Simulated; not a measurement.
Db II, configuration [Rn] 5f14 6d2 7s2 (the NIST ground configuration). Calculated with a radial shooting solver on a logarithmic mesh with Libxc functionals: scalar-relativistic Kohn-Sham, LDA (Slater exchange, Perdew-Wang correlation), spin-unpolarised, spherical densities, finite nucleus; Fermi nuclear charge, rms radius 5.96 fm (estimated from 0.836 A^(1/3) + 0.57 fm).

Radial electron density D(r) = 4 pi r^2 rho(r):

r (bohr),D(r) (e/bohr)
0.002458,107.4
0.003524,135.7
0.005091,156.1
0.007297,158.4
0.01054,144.1
0.01511,137.9
0.02183,169.7
0.03155,212.7
0.04522,196.1
0.06533,172.0
0.09364,210.6
0.1353,168.5
0.1939,147.3
0.2802,143.7
0.4016,67.06
0.5803,61.03
0.8317,38.43
1.202,18.24
1.722,6.851
2.489,2.340
3.567,0.7933
5.154,0.1033
7.387,0.003157

D(r) has 5 maxima, at r = 0.00637, 0.0347, 0.0990, 0.237, 0.544 bohr, and minima at 0.0138, 0.0613, 0.171, 0.468 bohr, inside which lie 1.80, 10.63, 30.26, 63.20 electrons.

The calculation behind this took 0.2 s on one thread of Arm Neoverse V2. The host was shared, so the time is rough.
